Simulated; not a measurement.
Born–Oppenheimer molecular dynamics of AlClFLi (4 atoms, charge 0, multiplicity 1). It goes on from the last frame of an earlier run, with new velocities.

These are results of RKS B3LYP/def2-SVP, not measurements.

* ensemble: NVT, Nosé–Hoover chain
* time step: 1 fs
* steps asked: 150
* set temperature: 300 K
* thermostat: time constant 300 fs, chain length 3
* seed: 528750

Frames 5 fs apart, positions in Å, forces in eV/Å.

Velocities at 80 fs (Å/ps):

```
Li 0.19 -7.60 -0.09
Al 1.20 5.48 -1.64
F -1.20 -3.86 1.58
Cl -0.31 -0.61 0.42
```

```xyz
4
Properties=species:S:1:pos:R:3:forces:R:3 time_fs=80 energy_less_start_eV=-0.026 T=342
Li -1.547 1.294 2.168 0.21 -0.24 -0.22
Al 0.030 0.182 0.285 1.06 -1.04 -1.42
F 0.581 -1.445 -0.235 -0.79 1.99 0.82
Cl 0.937 1.631 -1.236 -0.48 -0.71 0.82
4
Properties=species:S:1:pos:R:3:forces:R:3 time_fs=85 energy_less_start_eV=-0.055 T=452
Li -1.542 1.252 2.164 0.19 -0.21 -0.20
Al 0.041 0.204 0.271 0.95 -1.38 -1.23
F 0.570 -1.451 -0.221 -0.78 2.16 0.79
Cl 0.934 1.626 -1.231 -0.37 -0.58 0.64
4
Properties=species:S:1:pos:R:3:forces:R:3 time_fs=90 energy_less_start_eV=-0.175 T=905
Li -1.531 1.204 2.153 0.18 -0.18 -0.18
Al 0.059 0.214 0.246 0.55 -1.18 -0.71
F 0.549 -1.430 -0.199 -0.55 1.72 0.54
Cl 0.929 1.617 -1.222 -0.18 -0.36 0.34
4
Properties=species:S:1:pos:R:3:forces:R:3 time_fs=95 energy_less_start_eV=-0.276 T=1279
Li -1.514 1.149 2.136 0.16 -0.15 -0.16
Al 0.083 0.214 0.215 -0.12 -0.27 0.09
F 0.522 -1.388 -0.169 -0.10 0.48 0.11
Cl 0.922 1.605 -1.211 0.06 -0.05 -0.05
4
Properties=species:S:1:pos:R:3:forces:R:3 time_fs=100 energy_less_start_eV=-0.226 T=1070
Li -1.491 1.089 2.114 0.13 -0.11 -0.11
Al 0.105 0.212 0.185 -0.92 1.29 1.00
F 0.494 -1.342 -0.139 0.47 -1.49 -0.40
Cl 0.916 1.593 -1.200 0.33 0.31 -0.49
4
Properties=species:S:1:pos:R:3:forces:R:3 time_fs=105 energy_less_start_eV=-0.108 T=603
Li -1.464 1.026 2.088 0.05 -0.04 -0.03
Al 0.119 0.221 0.164 -1.43 2.17 1.61
F 0.472 -1.314 -0.113 0.80 -2.80 -0.67
Cl 0.912 1.584 -1.193 0.59 0.68 -0.91
4
Properties=species:S:1:pos:R:3:forces:R:3 time_fs=110 energy_less_start_eV=-0.122 T=649
Li -1.436 0.962 2.062 -0.07 0.03 0.13
Al 0.120 0.248 0.157 -1.31 0.94 1.64
F 0.459 -1.319 -0.096 0.60 -1.94 -0.52
Cl 0.912 1.579 -1.192 0.79 0.96 -1.24
4
Properties=species:S:1:pos:R:3:forces:R:3 time_fs=115 energy_less_start_eV=-0.164 T=795
Li -1.411 0.900 2.040 -0.24 0.11 0.33
Al 0.111 0.282 0.164 -0.78 -1.01 1.19
F 0.454 -1.348 -0.085 0.20 -0.09 -0.22
Cl 0.917 1.580 -1.199 0.83 1.00 -1.31
4
Properties=species:S:1:pos:R:3:forces:R:3 time_fs=120 energy_less_start_eV=-0.142 T=697
Li -1.395 0.842 2.030 -0.42 0.17 0.55
Al 0.094 0.308 0.182 -0.13 -2.07 0.44
F 0.451 -1.378 -0.078 -0.10 1.19 0.00
Cl 0.928 1.588 -1.215 0.64 0.70 -0.99
4
Properties=species:S:1:pos:R:3:forces:R:3 time_fs=125 energy_less_start_eV=-0.125 T=622
Li -1.392 0.790 2.039 -0.53 0.20 0.69
Al 0.076 0.315 0.203 0.45 -2.10 -0.36
F 0.448 -1.394 -0.070 -0.23 1.67 0.11
Cl 0.943 1.601 -1.237 0.30 0.23 -0.44
4
Properties=species:S:1:pos:R:3:forces:R:3 time_fs=130 energy_less_start_eV=-0.161 T=747
Li -1.408 0.746 2.071 -0.50 0.20 0.65
Al 0.063 0.305 0.222 0.74 -1.46 -0.87
F 0.441 -1.389 -0.061 -0.20 1.48 0.10
Cl 0.960 1.615 -1.262 -0.04 -0.22 0.12
4
Properties=species:S:1:pos:R:3:forces:R:3 time_fs=135 energy_less_start_eV=-0.213 T=930
Li -1.441 0.709 2.125 -0.35 0.16 0.45
Al 0.055 0.282 0.232 0.65 -0.25 -0.94
F 0.433 -1.366 -0.052 -0.02 0.64 -0.04
Cl 0.976 1.628 -1.286 -0.29 -0.55 0.52
```

Of the whole run (150 fs, mean temperature of the second half 732 K): The conserved energy stayed within 0.25 meV per atom of its start (net change -0.078 meV per atom), so the integration is sound. The mean temperature of the second half is 144 % above the set value. A run of 0.15 ps of so small a system gives no equilibrium averages.

Time of the run: 100 s on 1 thread of Intel(R) Xeon(R) 6975P-C (Granite Rapids), on a shared host, peak memory 0.12 GiB.
